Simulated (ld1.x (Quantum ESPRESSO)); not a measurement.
Pseudopotential generation for K (Z = 19): RRKJ, revPBE, scalar-relativistic.

The input file (ld1.x (Quantum ESPRESSO) 7.5):

```
&input
   title='K', zed=19., rel=1, dft='REVPBE', iswitch=3,
   config='[Ar] 3d0.5 4s0.5 4p0',
   nld=3, rlderiv=4.55, eminld=-2.0, emaxld=5.0, deld=0.02
 /
 &inputp
   pseudotype=2, tm=.false., lloc=2,
   nlcc=.false.,
   file_pseudopw='K.UPF', file_wfcaegen='ae.wfc', file_wfcncgen='nc.wfc', file_beta='beta', file_chi='chi'
 /
3
4S  1  0   0.50   0.00  3.40  3.40  0.0
4P  2  1   0.00   0.00  3.05  3.05  0.0
3D  3  2   0.50   0.00  4.20  4.20  0.0
 &test
   configts(1)='3d0.5 4s0.5 4p0'
 /
```

Command:

```bash
ld1.x < K.in > K.out
```

The program printed (shortened: banner, matrices, multipoles, cross overlaps and the repeated all-electron block are left out):

```
[... start of the log left out ...]

     Etot =   -1204.323428 Ry,    -602.161714 Ha,  -16385.654987 eV

     Ekin =    1211.551068 Ry,     605.775534 Ha,   16483.992032 eV
     Encl =   -2864.334098 Ry,   -1432.167049 Ha,  -38971.250733 eV
     Eh   =     515.372420 Ry,     257.686210 Ha,    7011.998985 eV
     Exc  =     -66.912818 Ry,     -33.456409 Ha,    -910.395271 eV

     normalization and overlap integrals

     s(1S/1S) =  1.000000  <r> =   0.0810  <r2> =    0.0088  r(max) =   0.0533
     s(2S/2S) =  1.000000  <r> =   0.3874  <r2> =    0.1779  r(max) =   0.3184
     s(2P/2P) =  1.000000  <r> =   0.3504  <r2> =    0.1523  r(max) =   0.2640
     s(3S/3S) =  1.000000  <r> =   1.2685  <r2> =    1.8628  r(max) =   1.0839
     s(3P/3P) =  1.000000  <r> =   1.4323  <r2> =    2.4375  r(max) =   1.1538
     s(3D/3D) =  1.000000  <r> =  10.2835  <r2> =  136.9017  r(max) =   8.0090
     s(4S/4S) =  1.000000  <r> =   4.9048  <r2> =   27.9001  r(max) =   4.0272
     s(4P/4P) =  1.000000  <r> =   7.1384  <r2> =   59.6977  r(max) =   5.7148

     ------------------------ End of All-electron run ------------------------

     --------------------- Generating NC pseudopotential ---------------------

      Generating local pot.: lloc=2, matching radius rcloc =   4.2000
     Message from routine compute phi:
     negative determinant

      ld=   0.138009 f2ae  0.146008 faenor  0.222603
           0        1166        1165   100.03909112313582

 %%%%%%%%%%%%%%%%%%%%%%%%%%%%%%%%%%%%%%%%%%%%%%%%%%%%%%%%%%%%%%%%%%%%%%%%%%%%%%
     Error in routine compute_chi (1):
     n is too large
 %%%%%%%%%%%%%%%%%%%%%%%%%%%%%%%%%%%%%%%%%%%%%%%%%%%%%%%%%%%%%%%%%%%%%%%%%%%%%%

     stopping ...
```

The run stopped because the Bessel-function wave could not be built (negative determinant in compute_phi), and the routine for χ then failed on it.

The run took about 0.11 s on one core of a shared server CPU.
